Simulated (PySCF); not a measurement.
Levels of Ds⁷³⁺ from EOM-EA-GCCSD

Reference: closed-shell Ds⁷⁴⁺, [Kr]; one electron is added. Calculated with PySCF 2.14, two-component X2C-1e with screened spin-orbit coupling, an even-tempered Gaussian basis (17 s from 6.9 bohr⁻², ratio 2.6; 16 p from 9 bohr⁻², ratio 2.6; 11 d from 9 bohr⁻², ratio 2.6; 5 f from 9.2 bohr⁻², ratio 2.8); frozen [Ar] 3d10; the 110 highest virtual spinors dropped; of the others 74 kept and the rest restored at second order. No Breit or QED terms. Binding energies in eV.

| level | Koopmans | second order | EOM-CCSD |
| --- | --- | --- | --- |
| 4d3/2 | 5598.6 | 5600.6 | 5600.5 |
| 4d5/2 | 5446.2 | 5447.9 | 5447.8 |

For comparison, the ionisation energy of Ds⁷³⁺ is 5600 ± 90 eV (theoretical estimate listed by NIST; NIST Atomic Spectra Database, ionization energies).

Timing: the PySCF run behind this took 7.5 s of wall time on one thread of Intel Xeon Platinum 8259CL. The host was shared with other jobs. Work shared with other runs, such as the integrals, isn't counted.
